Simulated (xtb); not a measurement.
xtb input:

```bash
xtb mol.xyz --gfn 2 --ohess tight --chrg -1 --uhf 0
```
mol.xyz:
```
4

F     -0.69275109     1.07007966    -0.28520535
C     -0.17858561     0.04440912     0.32831666
F     -0.77455949    -1.04251336    -0.17797920
Br     1.69663340    -0.07398591     0.17240950
```

**Question.** Predict the final energy.

**Answer.** -15.88450 Eh (GFN2-xTB).
